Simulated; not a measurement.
Harmonic frequencies (cm⁻¹) at PBE0-D4/def2-TZVP from the program: 69, 115, 176, 230, 307, 354, 409, 491, 534, 604, 637, 654, 727, 745, 770, 798, 900, 921, 951, 1067, 1117, 1186, 1429, 1916, 1927, 2215, 2227, 3098, 3170, 3610.

Each molecule was computed in one conformer, which needn't be the lowest.

Problem. Which molecule is it?
A. `C/C=[CH]/[AlH2]`
B. `C[C](=O)[GaH][SiH3]`
C. `[AlH2][NH][SiH2]CCl`
D. `CB(N)P`

Solution. C.

Wall-clock times of runs on species here: PBE0-D4/def2-TZVP vibrational analysis (4 runs), 2.5 to 4 min each. They ran on 2 to 4 threads of Arm Neoverse V2 or Intel Xeon Platinum 8488C. Shared hosts; development build.
